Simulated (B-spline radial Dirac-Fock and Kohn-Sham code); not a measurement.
Photoemission from Cm⁴⁺ at Ga Kα (9251.7 eV), detector at θ = 54.7°, φ = 180°

System: Cm⁴⁺, [Rn] 5f6. Method: Dirac-Hartree-Slater photoionisation with a Latter tail; cross sections with all multipoles, angular parameters from the dipole term and its interference with E2. Computed with a radial B-spline solver. Thresholds are orbital energies of the model. For linearly polarised light dσ/dΩ = σ/(4π) [1 + β P₂(cos θ) + (δ + γ cos²θ) sin θ cos φ], with θ from the polarisation vector and φ the angle between the beam and the projection of the electron momentum on the plane normal to the polarisation. The dipole factor is 1 + βP₂ and the non-dipole term is the rest of the bracket. Open shells are filled statistically over j.

The run's input, task.json:

```json
{"items": [{
  "Z": 96,
  "q": 4,
  "cfg": [[1, 0, 2], [2, 0, 2], [2, 1, 6], [3, 0, 2], [3, 1, 6], [3, 2, 10], [4, 0, 2], [4, 1, 6], [4, 2, 10], [4, 3, 14], [5, 0, 2], [5, 1, 6], [5, 2, 10], [5, 3, 6], [6, 0, 2], [6, 1, 6]],
  "A": 247,
  "rrms": 5.8153,
  "do": "xps",
  "hv": [62.1, 64.4, 150, 159.0, 199.0, 200, 300, 307.0, 366.0, 413.0, 450.0, 556.0, 755.0, 790.0, 800, 1150.0, 1480.0, 1500.0, 2000, 2220.0, 2790.0, 4540.0, 5150.0, 5410.0, 5414.7, 8120.0, 9251.7, 10700.0, 12000]
}]}
```

Run with: `python xray2_run.py task.json out`

```
subshell  threshold (eV)  σ (kb)     β      γ       δ  dipole factor  non-dipole term  dσ/dΩ (kb/sr)
      3s          6357.9    6.03  1.73   0.85  -0.006          1.002           -0.228          0.371
   3p1/2          5991.0    9.20  1.51   0.11   0.001          1.001           -0.031          0.710
   3p3/2          4873.1    19.1  1.59  -0.08   0.023          1.001           +0.004           1.53
   3d3/2          4281.3    17.3  1.30   0.49   0.130          1.001           -0.241           1.05
   3d5/2          4059.1    22.0  1.25   0.67   0.123          1.001           -0.284           1.25
      4s          1708.7    2.01  1.78   0.10  -0.008          1.002           -0.021          0.156
   4p1/2          1538.0    2.66  1.68   0.06  -0.012          1.001           -0.006          0.211
   4p3/2          1238.4    5.01  1.75   0.09   0.025          1.002           -0.046          0.381
   4d3/2           963.7    3.67  1.42   0.88   0.107          1.001           -0.328          0.197
   4d5/2           909.0    4.67  1.28   0.98   0.112          1.001           -0.359          0.239
   4f5/2           545.9   0.834  0.90   1.49   0.331          1.001           -0.676         0.0216
   4f7/2           531.0   0.999  0.85   1.50   0.342          1.001           -0.688         0.0249
      5s           428.2   0.562  1.79   0.01  -0.009          1.002           +0.005         0.0450
   5p1/2           358.7   0.688  1.70   0.10  -0.012          1.001           -0.017         0.0539
   5p3/2           283.1    1.25  1.77   0.15   0.024          1.002           -0.062         0.0934
   5d3/2           179.6   0.760  1.43   0.95   0.101          1.001           -0.342         0.0398
   5d5/2           168.1   0.956  1.27   1.04   0.109          1.001           -0.372         0.0479
   5f5/2           55.01  0.0460  0.89   1.50   0.324          1.001           -0.672        0.00120
   5f7/2           53.30  0.0542  0.84   1.50   0.336          1.001           -0.684        0.00137
      6s           101.4   0.124  1.79  -0.01  -0.009          1.002           +0.010        0.00995
   6p1/2           79.62   0.132  1.70   0.11  -0.012          1.001           -0.020         0.0103
   6p3/2           65.59   0.225  1.78   0.17   0.024          1.002           -0.066         0.0167
```
